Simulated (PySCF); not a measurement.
1-bromo-2,2-dichloro-1-fluoroethene (C2BrCl2F), SMILES FC(Br)=C(Cl)Cl. Heavy atoms are numbered as in [F:1][C:2]([Br:3])=[C:4]([Cl:5])[Cl:6].

Geometry optimised at PBE0-D3(BJ)/def2-SVP.

These are PBE/def2-TZVP in PySCF values and carry that method's errors.

ESP charges are fitted to the potential on shells at 1.4 to 2.0 van der Waals radii. Atomic charges (e), one atom of each kind:

```csv
atom,IAO,meta-Löwdin,ESP fit,Mulliken,Löwdin
F1,-0.21,-0.19,-0.08,-0.10,0.26
C2,0.15,0.18,0.15,0.13,-0.69
Br3,0.10,0.05,0.01,0.02,0.41
C4,-0.14,-0.10,-0.13,0.01,-0.87
Cl5,0.05,0.02,0.03,-0.03,0.44
```

Computed Mayer and Wiberg (Löwdin basis) orders of the bonds:
```csv
bond,Mayer,Wiberg
F1–C2,1.15,1.83
C2–Br3,1.21,1.71
C2–C4,1.65,1.94
C4–Cl5,1.17,1.77
C4–Cl6,1.19,1.79
```
